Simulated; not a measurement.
Reactions of `O[SiH](F)O[SiH2]Cl`.

Isolated molecules relaxed with PBE0-D4/def2-TZVP; ΔE leaves out vibrations. CCSD(T)/CBS is the MP2 limit (def2-TZVPP, def2-QZVPP) plus CCSD(T) − MP2 in def2-TZVPP, frozen cores. This one scheme is used for every species. DFT in def2-TZVPP. Elements past krypton have def2 core potentials. For Te outer-core shells are correlated without core-valence functions, which leaves a few kJ/mol of doubt a bond. Each species was taken in one conformer, which may not be the lowest.

```json
{"reaction": "`O[SiH](F)O[SiH2]Cl` + `C[SiH](O)N[SiH2]O` → `C[Si@H](O)N[Si@@H](O)F` + `O[SiH2]O[SiH2]Cl`", "CCSD(T)/CBS(def2) (kJ/mol)": "?"}
{"reaction": "`O[SiH](F)O[SiH2]Cl` + `F[Si](S)(Cl)Cl` → `F[Si](Cl)(Cl)S[SiH2]Cl` + `O[SiH](O)F`", "CCSD(T)/CBS(def2) (kJ/mol)": "56"}
{"reaction": "`O[SiH](F)O[SiH2]Cl` + `F[CH]1[CH2][AlH]1` → `F[SiH2]O[SiH2]Cl` + `[OH][Al]1[CH2][CH]1F`", "CCSD(T)/CBS(def2) (kJ/mol)": "-3"}
{"reaction": "`O[SiH](F)O[SiH2]Cl` + `NCCO` → `OC[SiH](O)F` + `NCO[SiH2]Cl`", "CCSD(T)/CBS(def2) (kJ/mol)": "186"}
{"reaction": "`O[SiH](F)O[SiH2]Cl` + `C[Te][SiH2]O` → `C[Te][SiH](O)F` + `O[SiH2]O[SiH2]Cl`", "CCSD(T)/CBS(def2) (kJ/mol)": "15"}
```

Fill in the missing values. (An estimate is asked.)

The calculation gave: `O[SiH](F)O[SiH2]Cl` + `C[SiH](O)N[SiH2]O` → `C[Si@H](O)N[Si@@H](O)F` + `O[SiH2]O[SiH2]Cl`: -1.8 kJ/mol.

Largest T1 diagnostic: 0.013, for `[OH][Al]1[CH2][CH]1F`.

Wall-clock times of runs on species here (6 to 15 atoms): PBE0-D4/def2-TZVPP single point (15 runs), 1.6 to 9 s each on 2 to 4 threads, plus one NVIDIA H100 GPU for 3 of the runs; PBE0-D4/def2-TZVP vibrational analysis (9 runs), 54 s to 5.2 min each on 2 to 4 threads. They ran on various AMD EPYC and Arm Neoverse processors (where recorded). Some hosts and some GPUs were shared, so the times are rough. The program was a development build.
